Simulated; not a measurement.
Values are calculated unless marked as measured or tabulated.
Species: Ac XXV. Configuration: [Kr] 4d10 4f14 5s2 5p3.

Code: a radial shooting solver on a logarithmic mesh with Libxc functionals. Model: non-relativistic Kohn-Sham, TPSS, spin-polarised, spherical densities, point nucleus; open shells are filled with parallel spins first (spin-orbit coupling, left out, can overturn this in heavy ions); meta-GGA in the generalised Kohn-Sham scheme; relativity is left out, which matters for an element this heavy.

Energy parts (eV):
| part | energy |
|---|---|
| total | -639486.22 |
| kinetic | 639378.81 |
| electron-nucleus | -1479017.16 |
| Hartree | 210759.12 |
| exchange-correlation | -10607.00 |

Orbitals (lengths in bohr, moments of r in powers of bohr; <r^-3> diverges for s and p1/2; r(max) is where P^2 peaks):
| orbital | occ. | eigenvalue (eV) | <r^4> | <r^-3> | r(max) | <1/r> |
|---|---|---|---|---|---|---|
| 1s up | 1 | -94395.35 | 3.744e-07 | - | 0.01128 | 88.46 |
| 1s down | 1 | -94394.56 | 3.744e-07 | - | 0.01128 | 88.46 |
| 2s up | 1 | -16727.73 | 0.00005891 | - | 0.06108 | 20.95 |
| 2s down | 1 | -16727.44 | 0.00005891 | - | 0.06108 | 20.95 |
| 2p up | 3 | -16180.47 | 0.00003661 | 25360 | 0.04731 | 20.99 |
| 2p down | 3 | -16179.85 | 0.00003661 | 25360 | 0.04731 | 20.98 |
| 3s up | 1 | -4586.327 | 0.001910 | - | 0.1653 | 8.229 |
| 3s down | 1 | -4585.922 | 0.001910 | - | 0.1653 | 8.229 |
| 3p up | 3 | -4321.573 | 0.001664 | 5705 | 0.1550 | 8.189 |
| 3p down | 3 | -4321.005 | 0.001664 | 5705 | 0.1551 | 8.188 |
| 3d up | 5 | -3829.547 | 0.001070 | 1034 | 0.1211 | 8.134 |
| 3d down | 5 | -3828.958 | 0.001070 | 1034 | 0.1211 | 8.134 |
| 4s up | 1 | -1544.235 | 0.03694 | - | 0.3613 | 3.721 |
| 4s down | 1 | -1543.361 | 0.03680 | - | 0.3614 | 3.721 |
| 4p up | 3 | -1423.112 | 0.03813 | 1465 | 0.3583 | 3.644 |
| 4p down | 3 | -1422.111 | 0.03794 | 1465 | 0.3584 | 3.644 |
| 4d up | 5 | -1198.677 | 0.03982 | 243.3 | 0.3461 | 3.494 |
| 4d down | 5 | -1197.537 | 0.03951 | 243.6 | 0.3462 | 3.496 |
| 4f up | 7 | -890.1444 | 0.04038 | 61.82 | 0.2954 | 3.259 |
| 4f down | 7 | -888.8815 | 0.03975 | 62.01 | 0.2953 | 3.264 |
| 5s up | 1 | -713.6833 | 0.4818 | - | 0.7218 | 1.863 |
| 5s down | 1 | -705.3457 | 0.4829 | - | 0.7200 | 1.867 |
| 5p up | 3 | -663.1782 | 0.5401 | 431.9 | 0.7381 | 1.802 |
| 5p down | 0 | -654.9574 | 0.5434 | 434.2 | 0.7367 | 1.804 |
| 5d up | 0 | -572.6367 | 0.6829 | 68.28 | 0.7723 | 1.683 |
| 5d down | 0 | -564.8679 | 0.6924 | 68.21 | 0.7716 | 1.680 |
| 6s up | 0 | -413.5350 | 3.593 | - | 1.260 | 1.123 |
| 6s down | 0 | -410.7726 | 3.618 | - | 1.260 | 1.123 |

The highest occupied level is 5p up at -663.18 eV. Virial ratio -V/T = 2.00017.

Cost: the run behind this needed 0.24 s on one thread (processor not recorded).
